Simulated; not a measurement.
Values are calculated unless marked as measured or tabulated.
Species: the nobelium ion No2+. Configuration: [Rn] 5f14 (the NIST ground configuration). Level of theory: non-relativistic Kohn-Sham, exchange-only B88, spin-polarised, spherical densities, point nucleus; relativity is left out, which matters for an element this heavy (a radial shooting solver on a logarithmic mesh with Libxc functionals).

Normalised radial functions P(r) = r R(r), r in bohr:

```
   r/bohr * 5d, o 6p (the largest magnitude, 1.38, reaches the edge; | marks zero, & curves that meet)
 0.001026                             &
 0.001379                             &
 0.001855                             &
 0.002493                             &
 0.003352                             &
 0.004507                             &
  0.00606                             *o
 0.008147                             *o
  0.01095                             *o
  0.01473                             |*o
   0.0198                             |* o
  0.02641                             |  &
  0.03551                             |  o *
  0.04774                             | o     *
  0.06418                            o|         *
  0.08629                         o   |          *
    0.116                         o   |     *
    0.156                         *   o
   0.2097               *             |    o
   0.2819                *            |    o
   0.3791                           o | *
   0.5096                    o        |                    *
   0.6852                        o    |                          *
   0.9139                             |     o             *
    1.229                             |        *      o
    1.652                             | *              o
    2.221                             *          o
    2.986                             *    o
    4.015                             *o
    5.397                             &
```

5d: eigenvalue -162.10 eV, 2 radial nodes at r = 0.140, 0.367 bohr, <r> = 0.721 bohr, 90 % of the charge inside 1.05 bohr. 6p: eigenvalue -35.289 eV, 4 radial nodes at r = 0.0586, 0.160, 0.357, 0.787 bohr, <r> = 1.68 bohr, 90 % of the charge inside 2.45 bohr.

Time and hardware: the calculation behind this took 0.5 s (wall time) on one thread (processor not recorded).
